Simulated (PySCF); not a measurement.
PySCF input file for B(H)2(SH) (BH₃S), SMILES BS, B3LYP/def2-TZVPD. The structure is a stationary point at ωB97X-D3(BJ)/def2-TZVP.

```python
import numpy as np
from pyscf import gto, scf, dft, lo
from pyscf.data import radii
from pyscf.prop.polarizability import rks as pol

mol = gto.M(
    atom='''
    B    -0.02638416   -1.21504751   -0.00000000
    H     1.00616335   -1.80993866   -0.00000000
    H    -1.08295894   -1.76373628    0.00000000
    S     0.08912970    0.54999233    0.00000000
    H    -1.21735875    0.84903524   -0.00000000
    ''',
    basis='def2-TZVPD',
    charge=0,
    spin=0,
    symmetry=True,
    max_memory=1600,
    verbose=4,
)
mf = dft.RKS(mol, xc='b3lyp').density_fit(auxbasis='def2-universal-jkfit')
mf.grids.level = 3
mf.conv_tol = 1e-10
mf.max_cycle = 100
mf.kernel()
mf.analyze()

# [left out here: the lines that compute and print the populations, bond orders and multipoles]
```

Program output:

```
PySCF version 2.14.0

[INPUT] verbose = 4
[INPUT] num. atoms = 5
[INPUT] num. electrons = 24
[INPUT] charge = 0
[INPUT] spin (= nelec alpha-beta = 2S) = 0
[INPUT] symmetry True subgroup None
[INPUT] Mole.unit = angstrom
[INPUT] Symbol           X                Y                Z      unit          X                Y                Z       unit  Magmom
[INPUT]  1 B     -0.026384160000  -1.215047510000   0.000000000000 AA   -0.049858836427  -2.296107022235   0.000000000000 Bohr   0.0
[INPUT]  2 H      1.006163350000  -1.809938660000   0.000000000000 AA    1.901373168075  -3.420288369662   0.000000000000 Bohr   0.0
[INPUT]  3 H     -1.082958940000  -1.763736280000   0.000000000000 AA   -2.046495800749  -3.332978525159   0.000000000000 Bohr   0.0
[INPUT]  4 S      0.089129700000   0.549992330000   0.000000000000 AA    0.168430722565   1.039334874311   0.000000000000 Bohr   0.0
[INPUT]  5 H     -1.217358750000   0.849035240000   0.000000000000 AA   -2.300474632843   1.604444073704   0.000000000000 Bohr   0.0

nuclear repulsion = 43.0206461221961
point group symmetry = Cs
symmetry origin: [4.72431533e-09 2.36215758e-09 0.00000000e+00]
symmetry axis x: [ 1.00000000e+00 -6.35894545e-10  0.00000000e+00]
symmetry axis y: [6.35894545e-10 1.00000000e+00 0.00000000e+00]
symmetry axis z: [0. 0. 1.]
num. orbitals of irrep A' = 77
num. orbitals of irrep A" = 33
number of shells = 44
number of NR pGTOs = 157
number of NR cGTOs = 110
basis = def2-TZVPD
ecp = {}


[settings echo left out]
init E= -424.864994161826
HOMO (A") = -0.325396846304637  LUMO (A") = -0.110305151664786  gap/eV = 5.85294
cycle= 1 E= -424.89180663946  delta_E= -0.0268  |g|= 0.17  |ddm|= 1.54
HOMO (A") = -0.277868608780548  LUMO (A") = -0.0336751892297134  gap/eV = 6.64484
cycle= 2 E= -424.893922158947  delta_E= -0.00212  |g|= 0.157  |ddm|= 0.343
HOMO (A") = -0.30207996238603  LUMO (A") = -0.0580138038528784  gap/eV = 6.64138
cycle= 3 E= -424.90199171122  delta_E= -0.00807  |g|= 0.0259  |ddm|= 0.161
[...]
Two-electron Energy =                  202.125053806896886
Two-electron Coulomb Energy =          233.006583341543831
DFT Exchange-Correlation Energy =      -30.881529534646951
HOMO-LUMO gap [eV] =                     6.667611251591349
Wave-function symmetry = A'
occupancy for each irrep:     A'   A"
                              10    2
**** MO energy ****
MO #1 (A' #1), energy= -88.8731670778067 occ= 2
MO #2 (A' #2), energy= -7.95216518835703 occ= 2
MO #3 (A' #3), energy= -6.77058901111542 occ= 2
MO #4 (A' #4), energy= -5.91425392341237 occ= 2
MO #5 (A' #5), energy= -5.90977825524287 occ= 2
MO #6 (A" #1), energy= -5.90947057969611 occ= 2
MO #7 (A' #6), energy= -0.759209517589756 occ= 2
MO #8 (A' #7), energy= -0.511163545759295 occ= 2
MO #9 (A' #8), energy= -0.432256008444973 occ= 2
MO #10 (A' #9), energy= -0.363788066239795 occ= 2
MO #11 (A' #10), energy= -0.330603859773444 occ= 2
MO #12 (A" #2), energy= -0.30235425827364 occ= 2
MO #13 (A" #3), energy= -0.0573240622119346 occ= 0
MO #14 (A' #11), energy= -0.0134446371249091 occ= 0
MO #15 (A' #12), energy= 0.0182603282321964 occ= 0
MO #16 (A' #13), energy= 0.0219853448151818 occ= 0
MO #17 (A' #14), energy= 0.0340812369288779 occ= 0
MO #18 (A" #4), energy= 0.0360888866740279 occ= 0
MO #19 (A' #15), energy= 0.0691312980387231 occ= 0
MO #20 (A" #5), energy= 0.086318311881648 occ= 0
MO #21 (A' #16), energy= 0.0933844624267123 occ= 0
MO #22 (A' #17), energy= 0.0968129335892883 occ= 0
MO #23 (A' #18), energy= 0.115541725476558 occ= 0
MO #24 (A' #19), energy= 0.137741947961664 occ= 0
MO #25 (A" #6), energy= 0.141347143361948 occ= 0
MO #26 (A' #20), energy= 0.150001121542154 occ= 0
MO #27 (A' #21), energy= 0.17318642820366 occ= 0
MO #28 (A" #7), energy= 0.174134789448232 occ= 0
MO #29 (A' #22), energy= 0.175006998233376 occ= 0
MO #30 (A" #8), energy= 0.201834684280274 occ= 0
MO #31 (A" #9), energy= 0.207956549729732 occ= 0
MO #32 (A' #23), energy= 0.219149491959644 occ= 0
MO #33 (A' #24), energy= 0.22562720832004 occ= 0
MO #34 (A' #25), energy= 0.261835392746266 occ= 0
MO #35 (A" #10), energy= 0.268942501795271 occ= 0
MO #36 (A' #26), energy= 0.269199616835977 occ= 0
MO #37 (A' #27), energy= 0.273920791881806 occ= 0
MO #38 (A" #11), energy= 0.3039403821988 occ= 0
MO #39 (A' #28), energy= 0.309370325245499 occ= 0
MO #40 (A' #29), energy= 0.315143568533657 occ= 0
MO #41 (A' #30), energy= 0.335080678232412 occ= 0
MO #42 (A" #12), energy= 0.336425316297463 occ= 0
MO #43 (A' #31), energy= 0.378062460896651 occ= 0
MO #44 (A' #32), energy= 0.411924537314019 occ= 0
MO #45 (A' #33), energy= 0.429049269139821 occ= 0
MO #46 (A' #34), energy= 0.441077035943881 occ= 0
MO #47 (A" #13), energy= 0.468664022824619 occ= 0
MO #48 (A' #35), energy= 0.483090517844364 occ= 0
MO #49 (A" #14), energy= 0.486863234498571 occ= 0
MO #50 (A' #36), energy= 0.528462807488378 occ= 0
MO #51 (A" #15), energy= 0.533444165005703 occ= 0
MO #52 (A' #37), energy= 0.582515590526083 occ= 0
MO #53 (A' #38), energy= 0.592481611926717 occ= 0
MO #54 (A" #16), energy= 0.596798591711982 occ= 0
MO #55 (A' #39), energy= 0.667800792488398 occ= 0
MO #56 (A' #40), energy= 0.67864441211848 occ= 0
MO #57 (A" #17), energy= 0.702096831459949 occ= 0
MO #58 (A' #41), energy= 0.72491625060945 occ= 0
MO #59 (A' #42), energy= 0.799767561111469 occ= 0
MO #60 (A' #43), energy= 0.897071664726816 occ= 0
MO #61 (A' #44), energy= 0.917932961309081 occ= 0
MO #62 (A" #18), energy= 0.994720632461306 occ= 0
MO #63 (A' #45), energy= 1.02561467360383 occ= 0
MO #64 (A' #46), energy= 1.11117488943955 occ= 0
MO #65 (A' #47), energy= 1.18703978318086 occ= 0
MO #66 (A' #48), energy= 1.23757593796546 occ= 0
MO #67 (A" #19), energy= 1.40437444146306 occ= 0
MO #68 (A' #49), energy= 1.42911915841507 occ= 0
MO #69 (A" #20), energy= 1.45683217956632 occ= 0
MO #70 (A" #21), energy= 1.52760677323173 occ= 0
MO #71 (A" #22), energy= 1.55254432417613 occ= 0
MO #72 (A' #50), energy= 1.56228578373637 occ= 0
MO #73 (A' #51), energy= 1.59648533398546 occ= 0
MO #74 (A" #23), energy= 1.60235363418151 occ= 0
MO #75 (A' #52), energy= 1.62518462121676 occ= 0
MO #76 (A' #53), energy= 1.66583191315471 occ= 0
MO #77 (A" #24), energy= 1.72096676788665 occ= 0
MO #78 (A' #54), energy= 1.76131851342888 occ= 0
MO #79 (A" #25), energy= 1.81410966914103 occ= 0
MO #80 (A' #55), energy= 1.83047555635644 occ= 0
MO #81 (A' #56), energy= 1.86350488700099 occ= 0
MO #82 (A' #57), energy= 1.87459582261371 occ= 0
MO #83 (A' #58), energy= 1.94994486810387 occ= 0
MO #84 (A" #26), energy= 1.95960230346689 occ= 0
MO #85 (A' #59), energy= 1.97158922201261 occ= 0
MO #86 (A" #27), energy= 1.9985916658169 occ= 0
MO #87 (A' #60), energy= 2.02627659977959 occ= 0
MO #88 (A" #28), energy= 2.02704249763656 occ= 0
MO #89 (A' #61), energy= 2.08505732247956 occ= 0
MO #90 (A' #62), energy= 2.13841538811919 occ= 0
MO #91 (A" #29), energy= 2.16968264133292 occ= 0
MO #92 (A" #30), energy= 2.38299666324503 occ= 0
MO #93 (A' #63), energy= 2.40356589216909 occ= 0
MO #94 (A' #64), energy= 2.44411196881492 occ= 0
MO #95 (A" #31), energy= 2.47124804673047 occ= 0
MO #96 (A' #65), energy= 2.5681686050781 occ= 0
MO #97 (A" #32), energy= 2.66796388335447 occ= 0
MO #98 (A' #66), energy= 2.72765215804203 occ= 0
MO #99 (A' #67), energy= 2.86329137176012 occ= 0
MO #100 (A' #68), energy= 2.91660141988338 occ= 0
MO #101 (A' #69), energy= 2.99976660478163 occ= 0
MO #102 (A' #70), energy= 3.08180107093309 occ= 0
MO #103 (A' #71), energy= 3.12531881268597 occ= 0
MO #104 (A' #72), energy= 3.19169792198165 occ= 0
MO #105 (A' #73), energy= 3.50000555713991 occ= 0
MO #106 (A" #33), energy= 8.95613888753122 occ= 0
MO #107 (A' #74), energy= 9.03181230423603 occ= 0
MO #108 (A' #75), energy= 9.37368647952944 occ= 0
MO #109 (A' #76), energy= 14.5097540557987 occ= 0
MO #110 (A' #77), energy= 19.4677379095471 occ= 0
 ** Mulliken pop on meta-lowdin orthogonal AOs  **
 ** Mulliken pop  **
pop of  0 B 1s            1.99972
pop of  0 B 2s            0.92744
pop of  0 B 3s            0.00575
pop of  0 B 4s            0.00019
pop of  0 B 5s            0.00013
pop of  0 B 6s            0.00019
pop of  0 B 2px           1.05439
pop of  0 B 2py           0.83879
pop of  0 B 2pz           0.31242
pop of  0 B 3px           0.00682
pop of  0 B 3py           0.00820
pop of  0 B 3pz           0.00023
pop of  0 B 4px           0.00043
pop of  0 B 4py           0.00060
pop of  0 B 4pz           0.00000
pop of  0 B 3dxy          0.00058
pop of  0 B 3dyz          0.00246
pop of  0 B 3dz^2         0.00243
pop of  0 B 3dxz          0.00000
pop of  0 B 3dx2-y2       0.00364
pop of  0 B 4dxy          0.00092
pop of  0 B 4dyz          0.00000
pop of  0 B 4dz^2         0.00023
pop of  0 B 4dxz          0.00002
pop of  0 B 4dx2-y2       0.00022
pop of  0 B 5dxy          0.00074
pop of  0 B 5dyz          0.00001
pop of  0 B 5dz^2         0.00012
pop of  0 B 5dxz          0.00003
pop of  0 B 5dx2-y2       0.00033
pop of  0 B 4f-3          0.00145
pop of  0 B 4f-2          0.00000
pop of  0 B 4f-1          0.00050
pop of  0 B 4f+0          0.00023
pop of  0 B 4f+1          0.00057
pop of  0 B 4f+2          0.00005
pop of  0 B 4f+3          0.00024
pop of  1 H 1s            0.96676
pop of  1 H 2s            0.00372
pop of  1 H 3s            0.00120
pop of  1 H 2px           0.00095
pop of  1 H 2py           0.00103
pop of  1 H 2pz           0.00001
pop of  1 H 3px           0.00066
pop of  1 H 3py           0.00130
pop of  1 H 3pz           0.00005
pop of  2 H 1s            0.97179
pop of  2 H 2s            0.00353
pop of  2 H 3s            0.00124
pop of  2 H 2px           0.00090
pop of  2 H 2py           0.00091
pop of  2 H 2pz           0.00000
pop of  2 H 3px           0.00051
pop of  2 H 3py           0.00087
pop of  2 H 3pz           0.00003
pop of  3 S 1s            1.99999
pop of  3 S 2s            1.99967
pop of  3 S 3s            1.64203
pop of  3 S 4s            0.00498
pop of  3 S 5s            0.00036
pop of  3 S 6s            0.00011
pop of  3 S 2px           1.99986
pop of  3 S 2py           1.99987
pop of  3 S 2pz           1.99989
pop of  3 S 3px           1.26719
pop of  3 S 3py           1.32888
pop of  3 S 3pz           1.67828
pop of  3 S 4px           0.00820
pop of  3 S 4py           0.00594
pop of  3 S 4pz           0.00001
pop of  3 S 5px           0.00024
pop of  3 S 5py           0.00092
pop of  3 S 5pz           0.00005
pop of  3 S 6px           0.00010
pop of  3 S 6py           0.00020
pop of  3 S 6pz           0.00015
pop of  3 S 7px           0.00003
pop of  3 S 7py           0.00011
pop of  3 S 7pz           0.00001
pop of  3 S 3dxy          0.00325
pop of  3 S 3dyz          0.00277
pop of  3 S 3dz^2         0.00758
pop of  3 S 3dxz          0.00156
pop of  3 S 3dx2-y2       0.01221
pop of  3 S 4dxy          0.00120
pop of  3 S 4dyz          0.00002
pop of  3 S 4dz^2         0.00022
pop of  3 S 4dxz          0.00012
pop of  3 S 4dx2-y2       0.00060
pop of  3 S 5dxy          0.00008
pop of  3 S 5dyz          0.00008
pop of  3 S 5dz^2         0.00014
pop of  3 S 5dxz          0.00000
pop of  3 S 5dx2-y2       0.00028
pop of  3 S 4f-3          0.00076
pop of  3 S 4f-2          0.00001
pop of  3 S 4f-1          0.00030
pop of  3 S 4f+0          0.00028
pop of  3 S 4f+1          0.00039
pop of  3 S 4f+2          0.00001
pop of  3 S 4f+3          0.00009
pop of  4 H 1s            0.88864
pop of  4 H 2s            0.00821
pop of  4 H 3s            0.00157
pop of  4 H 2px           0.00339
pop of  4 H 2py           0.00062
pop of  4 H 2pz           0.00119
pop of  4 H 3px           0.00107
pop of  4 H 3py           0.00076
pop of  4 H 3pz           0.00001
 [note: PySCF takes these on meta-Lowdin orbitals]
 ** Mulliken atomic charges  **
charge of    0B =     -0.17006
charge of    1H =      0.02431
charge of    2H =      0.02022
charge of    3S =      0.03098
charge of    4H =      0.09454
Dipole moment(X, Y, Z, Debye): -0.78694,  0.28352,  0.00000
Mulliken charges [ 0.1713 -0.03   -0.0378 -0.2507  0.1471] spin [0. 0. 0. 0. 0.]
lowdin charges [-0.494  -0.0319 -0.0246  0.7056 -0.1551] spin [0. 0. 0. 0. 0.]
meta_lowdin charges [-0.1701  0.0243  0.0202  0.031   0.0945] spin [0. 0. 0. 0. 0.]
IAO charges [-0.1673  0.0237  0.017   0.0347  0.0919] spin [0. 0. 0. 0. 0.]
bond order B1-H2: Mayer 0.979, Wiberg (Lowdin) 0.934
bond order B1-H3: Mayer 0.979, Wiberg (Lowdin) 0.922
bond order H2-H3: Mayer -0.011, Wiberg (Lowdin) 0.143
bond order B1-S4: Mayer 1.321, Wiberg (Lowdin) 2.199
bond order H2-S4: Mayer 0.007, Wiberg (Lowdin) 0.240
bond order H3-S4: Mayer 0.025, Wiberg (Lowdin) 0.229
bond order B1-H5: Mayer 0.027, Wiberg (Lowdin) 0.292
bond order S4-H5: Mayer 0.957, Wiberg (Lowdin) 1.275
dipole / D [-0.7869  0.2835  0.    ] traceless quadrupole (Buckingham) / D A [[ 1.4443 -1.7768  0.    ]
 [-1.7768 -0.7703  0.    ]
 [ 0.      0.     -0.674 ]]
ESP charges [ 0.0555  0.0013 -0.0477 -0.1765  0.1674]
Isotropic polarizability 38.2143698181
Polarizability anisotropy 15.1216486693
```

The calculation finished and met its thresholds.

Cost: roughly 14 core-seconds.
